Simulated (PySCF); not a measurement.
Geometries of 2 isomers of C2H10BOP, from PySCF, PBE0-D3(BJ)/def2-SVP geometry optimisation, gas phase. One conformer each, no zero-point energy, no frequencies.

Question: Which isomer lies lower at this level?
A.
```xyz
15
angstrom
C     -1.624   -0.790   -0.197
O     -0.501    0.044   -0.455
C     -0.796    1.435   -0.347
B      0.883   -0.451    0.296
P      2.349    0.500   -0.607
H     -1.933   -0.696    0.857
H     -1.313   -1.819   -0.400
H     -2.446   -0.495   -0.865
H     -1.090    1.677    0.687
H     -1.605    1.680   -1.050
H      0.121    1.973   -0.618
H      0.735   -0.082    1.453
H      0.845   -1.655    0.138
H      2.962   -0.578   -1.310
H      3.268    0.476    0.481
```
B.
```xyz
15
angstrom
C     -2.514    0.043    0.632
C     -1.280   -0.732    0.227
O     -0.183    0.130    0.162
B      1.062   -0.480   -0.172
P      2.425    0.963   -0.063
H     -3.394   -0.616    0.687
H     -2.722    0.842   -0.096
H     -2.367    0.512    1.616
H     -1.090   -1.550    0.954
H     -1.447   -1.224   -0.754
H      1.544   -1.283    0.636
H      1.234   -0.848   -1.340
H      2.658    1.616    1.173
H      2.327    2.092   -0.914
H      3.731    0.519   -0.373
```

Answer: B. That is `CCO[BH2-][PH3+]`, 22.6 kcal/mol below the other.

```json
{"SMILES": "CCO[BH2-][PH3+]", "atoms numbered as above": "[CH3:1][CH2:2][O:3][BH2-:4][PH3+:5]", "E (Eh)": "-523.07430", "relative (kcal/mol)": "0.0", "relative (kJ/mol)": "0.0", "dipole (D)": "3.66"}
{"SMILES": "C[O+](C)[BH2-]P", "atoms numbered as above": "[CH3:1][O+:2]([CH3:3])[BH2-:4][PH2:5]", "E (Eh)": "-523.03829", "relative (kcal/mol)": "22.6", "relative (kJ/mol)": "94.6", "dipole (D)": "5.03"}
```

Time and hardware: of two timed runs behind this (PBE0-D3(BJ)/def2-SVP geometry optimisation; inputs of 15 atoms), the shorter took 71 s of wall time and the longer 78 s, on one thread of Arm Neoverse V2 or Intel Xeon Platinum 8259CL. The hosts were shared, so the times are rough.
